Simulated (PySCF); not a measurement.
Intended: HClF₂OSi (SMILES O[Si](F)(F)Cl), singlet, at a GFN2-xTB geometry, BHANDHLYP/6-31G (PySCF).

The PySCF input:
```python
from pyscf import gto, scf, dft

mol = gto.M(
    atom='''
O     1.637758   -0.461005   -0.443170
Si    0.120506   -0.269715    0.022409
F    -0.061356   -0.770156    1.525323
F    -0.684548   -1.335858   -0.827396
Cl   -0.615428    1.553356   -0.174176
H     2.386253    0.011123   -0.088718
''',
    basis='6-31g',
    charge=0,
    spin=0,
    verbose=3,
)

mf = dft.RKS(mol)
mf = mf.define_xc_('0.5*HF + 0.5*B88, LYP', xctype='GGA')
mf.kernel()
```

It wrote (shortened):

```
converged SCF energy = -987.019042737577
```

Problem. Diagnose this run.

Solution. The hybrid was given through define_xc_ with an HF term. The run ends without an error, but the exact-exchange term is dropped: -987.01904 Eh against -1025.08859 Eh for the correct input. Mend: mf.xc = 'bhandhlyp'.
```diff
 mf = dft.RKS(mol)
-mf = mf.define_xc_('0.5*HF + 0.5*B88, LYP', xctype='GGA')
+mf.xc = 'bhandhlyp'
 mf.kernel()
```
